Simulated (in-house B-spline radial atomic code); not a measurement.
Inner levels of radium as electrons are removed. A shift is the extra binding of the orbital against the neutral atom ([Rn] 7s2). The density at the nucleus is averaged over the nuclear charge. Computed with a B-spline radial code for spherical atoms: Dirac-Hartree-Fock, average of the configuration, finite nuclei.

```tsv
ion	configuration	shift of 1s1/2 (eV)	radius of 1s1/2 (bohr)	Σ<r²> (bohr²)	change of density at nucleus (bohr⁻³)
Ra76+	[Ne] 3s2	7389.42	0.014552	0.079759	-16779.4
Ra77+	[Ne] 3s1	7640.11	0.014551	0.055301	-88085.4
Ra78+	[He] 2s2 2p6	7892.61	0.01455	0.031171	-160562
Ra79+	[He] 2s2 2p5	8488.31	0.014541	0.027218	-162276
Ra80+	[He] 2s2 2p4	9089.4	0.014533	0.023352	-164105
Ra81+	[He] 2s2 2p3	?	?	?	?
Ra82+	[He] 2s2 2p2	10307.7	0.014516	0.015873	-168128
Ra83+	[He] 2s2 2p1	?	?	?	?
Ra84+	[He] 2s2	11547.7	0.014498	0.0087194	-172658
Ra85+	[He] 2s1	?	?	?	?
Ra86+	1s2	12708	0.01449	0.00058569	-729034
Ra87+	1s1	14508.3	0.014412	0.00028959	-2.31545e+06
```

(1) Fill in the row of Ra81+.

(2) Fill in the row of Ra83+.

(3) Fill in the row of Ra85+.

Results:

(1) shift of 1s1/2 (eV): 9695.87; radius of 1s1/2 (bohr): 0.014524; Σ<r²> (bohr²): 0.019571; change of density at nucleus (bohr⁻³): -166055.

(2) shift of 1s1/2 (eV): 10925; radius of 1s1/2 (bohr): 0.014507; Σ<r²> (bohr²): 0.012257; change of density at nucleus (bohr⁻³): -170328.

(3) shift of 1s1/2 (eV): 12125.9; radius of 1s1/2 (bohr): 0.014497; Σ<r²> (bohr²): 0.0046216; change of density at nucleus (bohr⁻³): -448536.

Time and hardware: 13 timed runs behind this took 0.12 to 3.2 s of wall time each (median 0.34 s), on one thread (processor not recorded).
